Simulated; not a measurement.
Reactions of `C[SiH](O)Cl`.

Program: an electronic-structure code. Geometries: PBE0-D4/def2-TZVP. ΔE: electronic, gas phase. CBS: MP2 limit from def2 TZ/QZ plus the TZ coupled-cluster correction, frozen cores. This one scheme is used for every species. Double bonds are as drawn, so ΔE can hold a change between cis and trans. DFT in def2-TZVPP. No spin–orbit coupling; open shells (•) take unrestricted orbitals. Elements past krypton have def2 core potentials. For Br, Ge, I, Sn outer-core shells are correlated without core-valence functions, which leaves a few kJ/mol of doubt a bond. Scalar relativity is left out up to krypton. One conformer a species, not always the lowest.

| reaction | CCSD(T)/CBS(def2) (kJ/mol) |
| --- | --- |
| `C[SiH](O)Cl` + `NC[SiH3]` → `C[SiH](Cl)CN` + silanol | 10 |
| `C[SiH](O)Cl` + `C=C[SiH](O)O` → `C=C[Si@@H](O)O[Si@@H](C)O` + HCl | ? |
| `C[SiH](O)Cl` + `[OH]`• → `C[Si](O)Cl`• + H₂O | -116 |
| `C[SiH](O)Cl` + `[Cl][SnH2][Br]` → `C[Si](O)(Cl)Br` + `[Cl][SnH3]` | ? |
| `C[SiH](O)Cl` + `CCS[SiH2]Cl` → `C[SiH](Cl)S[SiH2]Cl` + ethanol | 73 |
| `C[SiH](O)Cl` + `C#[C][Ge]([F])([F])[O]C` → `CO[SiH](C)O` + `C#[C][Ge]([F])([F])[Cl]` | -21 |
| `C[SiH](O)Cl` + `O[SiH]([SiH3])[GeH3]` → `C[SiH](Cl)[GeH3]` + `O[SiH](O)[SiH3]` | -1 |
| `C[SiH](O)Cl` + HCl → `C[SiH](Cl)Cl` + H₂O | 0 |
| `C[SiH](O)Cl` + `C=C[Si@H](O)[Si@@H](O)Cl` → `C[Si@@H](O)[Si@H](O)Cl` + `C=C[SiH](O)Cl` | ? |
| `C[SiH](O)Cl` + `F/C=C\I` → `C[SiH](Cl)I` + `O/C=C\F` | 38 |

Problem. Fill in the missing values. (Best estimate.)

Solution. The calculation gave: `C[SiH](O)Cl` + `C=C[SiH](O)O` → `C=C[Si@@H](O)O[Si@@H](C)O` + HCl: -21.3 kJ/mol; `C[SiH](O)Cl` + `[Cl][SnH2][Br]` → `C[Si](O)(Cl)Br` + `[Cl][SnH3]`: +1.6 kJ/mol; `C[SiH](O)Cl` + `C=C[Si@H](O)[Si@@H](O)Cl` → `C[Si@@H](O)[Si@H](O)Cl` + `C=C[SiH](O)Cl`: +3.4 kJ/mol.

Largest T1 diagnostic: 0.013, for `O/C=C\F`.

Wall-clock times of runs on species here (2 to 18 atoms): PBE0-D4/def2-TZVPP single point (29 runs), 0.2 to 20 s each on 2 to 4 threads, plus one NVIDIA H100 GPU for 6 of the runs; PBE0-D4/def2-TZVP vibrational analysis (20 runs), 0.8 s to 5.1 min each on 2 to 4 threads, plus one NVIDIA H100 GPU for 2 of the runs. They ran on various AMD EPYC and Arm Neoverse processors (where recorded). Some hosts and some GPUs were shared with other jobs. The program was a development build.
